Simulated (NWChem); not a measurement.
Molecule: AlH₅O₂; SMILES of its parts O.[AlH2][OH]

```xyz
8

Al     0.7420     0.1174     0.0415
H      1.5743    -0.2589    -1.2685
H      1.4637     0.4514     1.4210
O     -0.8495     0.8293    -0.2226
H     -1.1522     1.6847     0.0835
O     -0.3664    -1.5414     0.2601
H     -1.1649    -0.9849     0.0947
H     -0.3033    -2.1818    -0.4605
```
Atoms are numbered in this order, from 1.

Results from NWChem. Pople sets run with spherical d functions. The geometry was optimised at PBE0/def2-SVP. Atomic charges in e: unrestrained fits to the electrostatic potential beside Mulliken populations; buried atoms are poorly determined by the fit.

For level B3LYP/def2-SVP:

- ESP Al1: 0.85
- Mulliken Al1: 0.63
- ESP O4: -0.83
- Mulliken O4: -0.52
- ESP O6: -0.61
- Mulliken O6: -0.22

How do the values read with level Hartree-Fock/6-31G* instead?


* **ESP Al1**: 0.97
* **Mulliken Al1**: 0.89
* **ESP O4**: -0.94
* **Mulliken O4**: -1.02
* **ESP O6**: -0.71
* **Mulliken O6**: -0.93
